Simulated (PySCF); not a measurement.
Saddle point of CH6ClNSi, singlet (CH₆ClNSi ([CH3][NH][SiH2][Cl]) → CH₅N ([CH3][NH2]) + SiHCl ([SiH][Cl]) (still joined by a long Si–N bond); bonds formed: N2–H4; bonds broken: Si1–H4; bonds weakened to dative contacts: Si1–N2), PBE0-D4/def2-TZVP structure:

```xyz
10
angstrom
Si -0.9024 1.3214 0.0807
N 0.1254 -0.0509 -0.6062
C 0.4092 -1.2018 0.2326
H -1.2572 -0.0491 -0.6975
H -0.5653 2.3797 -0.9200
Cl -0.0262 2.0018 1.8526
H 0.8147 0.0968 -1.3370
H 1.2754 -1.0255 0.8752
H -0.4538 -1.3732 0.8854
H 0.5803 -2.0993 -0.3658
```

Energies are electronic, without zero-point energy. Barriers and step energies count from the start structure reached by relaxing down the imaginary mode; all methods use the PBE0-D4 structures, on which another method's saddle can fall below an end. PySCF 2.14 with density fitting (its default auxiliary sets; JK sets also for MP2 and CCSD(T)); basis: def2-TZVPP, with def2-QZVPP for the basis limit; cores frozen in the correlated methods. B3LYP uses VWN-RPA correlation. Extrapolation: Hartree–Fock as exp(−7.88 √X), correlation as X^−2.97.

```
   method  barrier (kJ/mol)  step energy (kJ/mol)
    SPW92             241.4                 114.0
   PBE-D4                 ?                 115.2
r2SCAN-D4             280.2                 135.5
  PBE0-D4             285.6                 125.3
 B3LYP-D4             292.6                 126.6
 BHLYP-D4             327.7                 137.9
  wB97M-V                 ?                 123.8
       HF             382.4                 153.4
      MP2                 ?                 139.5
     CCSD             316.7                 131.7
  CCSD(T)             301.7                 128.8
```

Problem. Fill in the withheld barriers. (An estimate is asked for; the value comes from the calculation.)

Solution. Computed: wB97M-V 300.0; PBE-D4 255.7; MP2 303.0 kJ/mol. Each is the energy of the saddle less that of the start structure, by the same method.

For comparison, the barrier by CCSD(T) at an estimated basis limit (MP2 extrapolated from triple and quadruple zeta, plus CCSD(T) − MP2 in triple zeta) is 299.7 kJ/mol.

No T1 diagnostic of these runs exceeds 0.013. The restricted Hartree–Fock reference is unstable towards an unrestricted one at one or more of these structures.

Losses and insertions of silylenes and their heavier kin drive the gas-phase chemistry of silicon and germanium vapour deposition.

Labels in which every atom is bracketed show which atoms are joined, not bond orders.

For scale, one of the runs: CCSD(T)/def2-TZVPP, 230 basis functions, launched by `OMP_NUM_THREADS=4 python run.py`. The run took 15 min on 4 CPU threads of an Intel Xeon (shared host), with 3.9 GiB of host memory at its peak.
